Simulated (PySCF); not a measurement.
# Highest orbital energy against ionisation energy along the 6p block

Calculated with PySCF 2.14, no spin-orbit coupling. Each cell gives −ε(HOMO) / ΔSCF in eV; NIST values include spin-orbit coupling, (s) semi-empirical, (t) theoretical.

```json
{"species": "Tl⁺ (aug-cc-pVDZ-PP with ECP60MDF, ECP)", "UHF": "18.717 / 18.372", "LDA": "16.659 / 20.950", "PBE": "16.257 / 20.491", "PBE0": "17.115 / 20.177", "r2SCAN": "16.474 / 20.322", "NIST (lowest levels)": "20.428"}
{"species": "Pb⁺ (aug-cc-pVDZ-PP with ECP60MDF, ECP)", "UHF": "13.426 / 13.173", "LDA": "10.300 / 13.888", "PBE": "10.198 / 13.683", "PBE0": "11.156 / 13.708", "r2SCAN": "10.496 / 13.772", "NIST (lowest levels)": "15.032"}
{"species": "Bi⁺ (aug-cc-pVDZ-PP with ECP60MDF, ECP)", "UHF": "15.648 / 15.300", "LDA": "12.105 / 15.977", "PBE": "12.002 / 15.765", "PBE0": "13.079 / 15.821", "r2SCAN": "12.364 / 15.905", "NIST (lowest levels)": "16.703"}
{"species": "Po⁺ (aug-cc-pVDZ-PP with ECP60MDF, ECP)", "UHF": "17.898 / 17.470", "LDA": "13.915 / 18.049", "PBE": "13.815 / 17.844", "PBE0": "15.015 / 17.941", "r2SCAN": "14.264 / 18.069", "NIST (lowest levels)": "19.3 ± 1.7 (s)"}
{"species": "At⁺ (aug-cc-pVDZ-PP with ECP60MDF, ECP)", "UHF": "17.153 / 16.590", "LDA": "13.875 / 18.025", "PBE": "13.661 / 17.678", "PBE0": "14.785 / 17.677", "r2SCAN": "13.910 / 17.621", "NIST (lowest levels)": "17.88 ± 0.02 (s)"}
{"species": "Rn⁺ (aug-cc-pVDZ-PP with ECP60MDF, ECP)", "UHF": "19.514 / 18.879", "LDA": "15.776 / 20.193", "PBE": "15.573 / 19.855", "PBE0": "16.817 / 19.892", "r2SCAN": "15.887 / 19.851", "NIST (lowest levels)": "18.99 ± 0.06 (t)"}
```

**Question.** How far is −ε(HOMO) from ΔSCF on average for each method, and why?

**Answer.** UHF 0.43 eV; LDA -4.08 eV; PBE -3.97 eV; PBE0 -2.87 eV; r2SCAN -3.69 eV. Hartree-Fock orbital energies lack relaxation and so exceed the ΔSCF value; semilocal functionals have convex E(N) from self-interaction, so their HOMO lies far too high; exact exchange moves hybrids part of the way back.

Timing: 7 of the runs behind this (PySCF) took 0.1 to 0.46 s of wall time each (median 0.23 s), on one thread of various AMD EPYC and Arm Neoverse processors. The hosts were shared with other jobs. Work shared with other runs, such as the integrals, isn't counted.
